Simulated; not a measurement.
Am12+, configuration [Hg] 6p3 (not the ground configuration). Calculated with a radial shooting solver on a logarithmic mesh with Libxc functionals: scalar-relativistic Kohn-Sham, LDA (Slater exchange, Perdew-Wang correlation), spin-polarised, spherical densities, finite nucleus; open shells are filled with parallel spins first (spin-orbit coupling, left out, can overturn this in heavy ions); Fermi nuclear charge, rms radius 5.9048 fm.

Unscreened Slater integrals over Kohn-Sham orbitals (eV). They are taken over the spin-up orbitals.

integral,value
"F0(6p,6p)",17.773
"F2(6p,6p)",9.8050
"F0(6p,6s)",18.774
"G1(6p,6s)",12.066
"F0(6p,5d)",21.060
"F2(6p,5d)",7.9890
"G1(6p,5d)",2.3650
"G3(6p,5d)",2.3661
"F0(6p,5p)",21.556
"F2(6p,5p)",7.2316
"G0(6p,5p)",1.3414
"G2(6p,5p)",1.8710
"F0(6s,6s)",20.094
"F0(6s,5d)",23.198
"G2(6s,5d)",4.1090
"F0(6s,5p)",23.829
"G1(6s,5p)",2.3824
"F0(5d,5d)",30.862
"F2(5d,5d)",16.418
"F4(5d,5d)",11.255
"F0(5d,5p)",32.733
"F2(5d,5p)",17.226
"G1(5d,5p)",21.576
"G3(5d,5p)",13.666
"F0(5p,5p)",35.111
"F2(5p,5p)",18.941

Derived for the open shells (J is the average intra-shell exchange parameter used in DFT+U). 6p: J = F2/5 = 1.961 eV.

Timing: the run behind this took 0.22 s of wall time on one thread (processor not recorded).
